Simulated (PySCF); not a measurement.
**Ionisation energy of Fr(78+) by level of theory**

Fr(78+) [He] 2s2 2p5 (2P) → Fr(79+) [He] 2s2 2p4 (3P), as a difference of total energies. All numbers are calculated (PySCF 2.14, the spin-free X2C one-electron Hamiltonian (Gaussian nucleus), in an even-tempered Gaussian basis (18 s from 62 bohr⁻², ratio 2.2; 13 p from 80 bohr⁻², ratio 2.2; 5 d from 310 bohr⁻², ratio 2.4; 5 f from 460 bohr⁻², ratio 2.4; 4 g from 690 bohr⁻², ratio 2.4)). Correlated levels: nothing frozen; virtual orbitals above 40 to 60 times the deepest correlated orbital energy dropped. The calculations carry no spin-orbit coupling.

```json
{"method": "UHF", "ionisation energy (eV)": "23635.4"}
{"method": "LDA", "ionisation energy (eV)": "23626.7"}
{"method": "PBE", "ionisation energy (eV)": "23633.6"}
{"method": "PBE0", "ionisation energy (eV)": "23634.5"}
{"method": "r2SCAN", "ionisation energy (eV)": "23641.2"}
{"method": "BHandHLYP", "ionisation energy (eV)": "23636.4"}
{"method": "PW91", "ionisation energy (eV)": "23636.1"}
{"method": "MP2 (all electrons)", "ionisation energy (eV)": "23637.3"}
{"method": "SCS-MP2 (all electrons)", "ionisation energy (eV)": "23637.3"}
```

Spin-orbit coupling is strong in these open shells (close to jj coupling). The scalar numbers leave it out and a first-order estimate fails, so it can dominate the gap to the real levels.

For this ion Breit and QED terms and the two-electron picture change, all absent here, outweigh the differences among the correlated methods.

For comparison: 22730 ± 120 eV (theoretical estimate listed by NIST; NIST Atomic Spectra Database, ionization energies).
